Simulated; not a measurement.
Values are calculated unless marked as measured or tabulated.
Question: All-electron atom: the radon ion Rn15+ in [Xe] 4f14 5d3. Code: a radial shooting solver on a logarithmic mesh with Libxc functionals. Model: non-relativistic Kohn-Sham, PBE, spin-polarised, spherical densities, point nucleus; open shells are filled with parallel spins first (spin-orbit coupling, left out, can overturn this in heavy ions); relativity is left out, which matters for an element this heavy. Some entries of the table are withheld. Estimate them.

orbital,occ.,eigenvalue (eV),<1/r> (bohr^-1),<r> (bohr)
1s up,1,-87556.19,85.44,0.01759
1s down,1,-87556.18,85.44,0.01759
2s up,1,-15174.24,20.20,0.07383
2s down,1,-15173.56,20.20,0.07383
2p up,3,-14652.29,20.24,0.06231
2p down,3,-14651.77,20.24,0.06231
3s up,1,-3919.661,7.899,0.1849
3s down,1,-3919.368,7.899,0.1848
3p up,3,-3668.579,7.859,0.1756
3p down,3,-3668.289,7.860,0.1756
3d up,5,-3200.230,7.802,0.1526
3d down,5,-3199.772,7.802,0.1526
4s up,1,-1134.940,3.528,0.3992
4s down,1,-1134.457,3.528,0.3992
4p up,3,-1022.220,3.448,0.4002
4p down,3,-1021.691,3.448,0.4001
4d up,5,-813.2700,3.286,0.3999
4d down,5,-812.6160,3.287,0.3997
4f up,7,-526.9335,3.020,0.3949
4f down,7,-526.1952,3.023,0.3943
5s up,1,-426.0602,1.647,0.8189
5s down,1,-422.1480,1.652,0.8176
5p up,3,-382.9492,1.571,0.8509
5p down,3,-378.9467,1.575,0.8500
5d up,3,(1),1.416,0.9273
5d down,0,(2),1.417,0.9280
6s up,0,-218.8059,0.9095,1.473
6s down,0,-216.6747,0.9054,1.478
6p up,0,-200.7418,0.8669,(3)
6p down,0,-198.7180,0.8638,(4)

Answer: 
(1) 5d up eigenvalue (eV): -307.2118
(2) 5d down eigenvalue (eV): -303.1571
(3) 6p up <r> (bohr): 1.544
(4) 6p down <r> (bohr): 1.549

Time and hardware: the run behind this needed 0.25 s of wall time on one thread (processor not recorded).
